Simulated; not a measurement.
Breaking the As1–H2 bond in AsH3 (SMILES [AsH3]) (multiplicity 1 held, fragments rigid). Energies count from the point at 1.525 Å.
Geometry at that point (charge 0, multiplicity 1):
```
atom    x (Å)    y (Å)    z (Å)
----  -------  -------  -------
As     0.0004   0.0004   0.0708
H     -0.2814   1.2323  -0.7831
H     -0.9371  -0.8619  -0.7681
H      1.2044  -0.3827  -0.7836
```

R- and RO- levels are restricted; in cc, def2 and unpolarised 6-31G sets they are followed outwards from rest. Active spaces are followed from a long bond inwards. Levels need not reach the same state.

Correlated levels freeze the cores. Filled d and f shells under p-block atoms count as core.

Codes used: the program with Gaussian orbitals. Values without a source in brackets are computed.

R-PBE/cc-pVTZ gives 4.657 eV for the energy at R = 4.881 Å.

### Question
Predict the shift from PBE, with its sign, for: R-r2SCAN/cc-pVTZ, R-B3LYP/cc-pVTZ, R-wB97X-V/cc-pVTZ, R-MP2/cc-pVTZ, R-CCSD(T)/cc-pVTZ, SC-NEVPT2 on CASSCF(2,2)/cc-pVTZ, FIC-MRCISD+Q on CASSCF(2,2)/cc-pVTZ.

### Answer
R-r2SCAN/cc-pVTZ 0.381; R-B3LYP/cc-pVTZ 0.428; R-wB97X-V/cc-pVTZ 1.839; R-MP2/cc-pVTZ -0.116; R-CCSD(T)/cc-pVTZ -1.799; SC-NEVPT2 on CASSCF(2,2)/cc-pVTZ -1.456; FIC-MRCISD+Q on CASSCF(2,2)/cc-pVTZ -1.299 eV. 3 of 7 lie above PBE; the widest gap is to R-wB97X-V/cc-pVTZ. At so long a bond restricted CCSD(T) breaks down, here falling below both multireference levels: its value is a failure of the method, not the bond's true energy.

Doubts at one or more of the structures used: a restricted determinant that unrestricted orbitals would lower (R-PBE/cc-pVTZ, R-r2SCAN/cc-pVTZ, R-B3LYP/cc-pVTZ, R-wB97X-V/cc-pVTZ, R-MP2/cc-pVTZ, R-CCSD(T)/cc-pVTZ); other coupled-cluster roots lie near (R-CCSD(T)/cc-pVTZ); T1 above 0.05 (R-CCSD(T)/cc-pVTZ).
